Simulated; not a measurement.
**CH3FSSn: where a starting geometry ends**

The starting geometry of this gas-phase singlet was optimised with GFN2-xTB.

```xyz
7

C    -0.3342    0.3638   -0.8616
F     2.3675   -0.6152   -2.1165
S    -0.9461   -0.2611   -2.4981
Sn    1.3152    1.1597   -2.2233
H    -1.1134    1.0362   -0.5049
H    -0.2658   -0.4812   -0.1820
H    -0.2124   -1.3674   -2.5317
```

Problem. Where would you expect an optimisation with r2SCAN-D4/def2-SVP to take it?

Solution. It keeps its bonds.

The energy falls by 0.17 eV over 9 steps:

| step | E − E(last) (eV) |
| --- | --- |
| 1 | 0.166 |
| 2 | 0.026 |
| 3 | 0.012 |
| 4 | 0.002 |
| 5 | 0.001 |
| 6 | 0.000 |
| 7 | 0.000 |
| 8 | 0.000 |
| 9 | 0.000 |

Final geometry (Å):

```yaml
atoms:
  - { symbol: C, position_ang: [-0.3448, 0.3531, -0.8936] }
  - { symbol: F, position_ang: [2.1370, -0.6646, -2.1245] }
  - { symbol: S, position_ang: [-1.0033, -0.3468, -2.4728] }
  - { symbol: Sn, position_ang: [1.3242, 1.1508, -2.1418] }
  - { symbol: H, position_ang: [-1.0961, 1.0723, -0.5362] }
  - { symbol: H, position_ang: [-0.1735, -0.4406, -0.1536] }
  - { symbol: H, position_ang: [-0.0327, -1.2894, -2.5955] }
```

Frequencies at the end are all real (lowest 132 cm⁻¹). Atoms past krypton carry core potentials, without spin–orbit terms. Run with an electronic-structure code, 31 s on 1 thread of Intel(R) Xeon(R) Platinum 8259CL CPU @ 2.50GHz (Skylake/Cascade Lake), with other jobs on the host.
